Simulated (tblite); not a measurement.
Species: C4H11N2P.
Atom-mapped SMILES: `[CH3:1][N:2]1[CH2:3][CH2:4][N:5]([CH3:6])[PH:7]1` (hydrogens: H8, H9, H10 on C1; H11, H12 on C3; H13, H14 on C4; H15, H16, H17 on C6; H18 on P7)

Geometry (GFN2-xTB, Å), atoms numbered from 1 in this order:
```xyz
18
C4H11N2P angstrom
C     -2.5255    0.2275    0.4276
N     -1.3066    0.1837   -0.3542
C     -0.6843   -1.1324   -0.4162
C      0.7619   -0.8872   -0.8215
N      1.1358    0.3014   -0.0742
C      2.5024    0.7395   -0.2412
P     -0.1432    1.4381   -0.1889
H     -2.3994   -0.1723    1.4412
H     -2.8657    1.2592    0.4953
H     -3.2938   -0.3615   -0.0798
H     -1.2131   -1.7562   -1.1437
H     -0.7230   -1.6298    0.5631
H      1.4118   -1.7209   -0.5441
H      0.8323   -0.7314   -1.9098
H      2.6563    1.6410    0.3495
H      3.1744   -0.0413    0.1214
H      2.7551    0.9581   -1.2875
H     -0.0842    1.6908   -1.6134
```

Method: GFN2-xTB as coded in tblite; computed harmonic values from a numerical Hessian at the method's own geometry, unscaled. Errors from tens to a few hundred cm⁻¹ against measured bands are possible. Modes of hydrogen on phosphorus can be 10 to 20 % off. One conformer, not necessarily the lowest.

Harmonic wavenumbers (cm⁻¹): 67.4, 149.4, 177.1, 201.7, 249.8, 276.7, 288.9, 338.5, 430.7, 570.2, 654.7, 676.9, 848.7, 863.7, 910.1, 960.2, 1012.6, 1063.3, 1064.6, 1100.0, 1116.7, 1140.5, 1157.4, 1181.5, 1203.9, 1210.3, 1229.7, 1305.3, 1334.2, 1412.1, 1415.2, 1474.9, 1476.8, 1477.2, 1489.6, 1495.5, 1500.7, 1906.3, 2835.8, 2870.7, 2882.2, 2897.0, 2934.4, 2958.0, 2964.9, 2975.2, 3019.8, 3022.8.

A = 4209, B = 1792, C = 1365 MHz; mass 118.066 u (most abundant isotopes); point group C1, symmetry number 1.

Question: What is the zero-point energy?

Answer: ½Σν̃ = 32897 cm⁻¹ = 94.06 kcal/mol.

Question: Entropy at 500 K, 1 bar (ideal gas, RRHO, classical rotation)?

Answer: Translation 42.81, rotation 29.38, vibration 37.74: S = 109.9 cal/(mol K).

Question: And Cp and H(500 K) − H(0)?

Answer: Cp = 50.09 cal/(mol K), of which vibrations give 42.14 (their classical limit is 48 R = 95.4); H(500 K) − H(0) = 14.26 kcal/mol without the zero-point energy, 10.28 from vibrations.

Question: How do the functions run with temperature in this model?

Answer: 
```tsv
T (K)	S (cal/(mol K))	Cp (cal/(mol K))	H − H(0) (kcal/mol)	G − H(0) (kcal/mol)	ln q(vib)
150	71.4	20.2	2.01	-8.70	1.67
250	83.5	28.2	4.42	-16.46	3.58
298.15	88.9	32.4	5.88	-20.61	4.54
400	99.7	41.7	9.66	-30.22	6.59
600	119.7	57.2	19.63	-52.19	10.72
900	146.1	72.6	39.30	-92.17	16.86
```

q(vib) and H(0) count from the zero-point level.

Question: Blend soft modes into free rotors: weight 1/[1 + (100 cm⁻¹/ν̃)⁴] for the oscillator and the rest for a rotor with moment μB/(μ + B), μ = h/(8π²ν), B = 10⁻⁴⁴ kg m². What vibrational entropy results?

Answer: 36.31 cal/(mol K) in place of 37.74, which changes −T·S at 500 K by +0.72 kcal/mol.

Question: What must be added to the electronic energy to get the Gibbs energy at 500 K and 1 bar?

Answer: ZPE + [H(500 K) − H(0)] − T·S = 94.06 + 14.26 − 54.96 = 53.36 kcal/mol.

Hindered rotation and anharmonicity are outside this model. Other conformers, if any are populated, would add a mixing term that is left out. The structure is chiral; the term R ln 2 for an equal mix with its mirror image is left out.

The GFN2-xTB harmonic vibrations run behind this (18 atoms in its input) needed 0.58 s of wall time on one thread of Arm Neoverse V1. The host was shared with other jobs, which can slow a run.
